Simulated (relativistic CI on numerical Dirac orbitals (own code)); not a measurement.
**Pu: what numerical and physical settings do to a radial Dirac CI calculation**

Reference input:

```
atom Pu  Z=94  charge=0  electrons=94
nucleus A=244  rms_radius_fm=5.8948
hamiltonian dirac-coulomb  breit=on  qed=on  c_scale=1
orbitals kli  potential=per-configuration
slater_scale 1
correlation none
mixing on
grid step=0.0125 r_max=323.6
scf mixing=0.4 start=green max_iterations=150 tolerance=2e-08 node_fill=0.05
configurations
  [Rn] 5f6 7s2
end
```

Computed lowest total energy -29586.64073 Ha, first excitation 1413.0 cm⁻¹, 25 SCF steps. Runs with settings changed; * marks those that are bad on purpose:

| Changed | Outcome | Lowest level | ΔE (Ha) | First excitation (cm⁻¹) | SCF steps | Message |
| --- | --- | --- | --- | --- | --- | --- |
| Slater scale 0.5, QED terms off | converged | 5f6 5D_0 | -28.7 | 3259.3 | 25 |  |
| node fill of the KLI weights 0.2 | converged | 5f6 7F_0 | -0.0119 | 1850.5 | 22 |  |
| Breit term off, Slater scale 0.5, iteration limit 20 | not converged |  |  |  | 20 | SCF of 1s2 2s2 2p6 3s2 3p6 3d10 4s2 4p6 4d10 4f14 5s2 5p6 5d10 5f6 6s2 6p6 7s2 did not converge |
| SCF mixing 0.7 | converged | 5f6 7F_0 | -3.5e-09 | 1413.0 | 20 |  |
| iteration limit 1 * | not converged |  |  |  | 1 | SCF of 1s2 2s2 2p6 3s2 3p6 3d10 4s2 4p6 4d10 4f14 5s2 5p6 5d10 5f6 6s2 6p6 7s2 did not converge |

With so few configurations and no correlation, terms lie too far apart (by 10 to 50 % near neutrality), their order can be wrong, and levels of other configurations are missing.
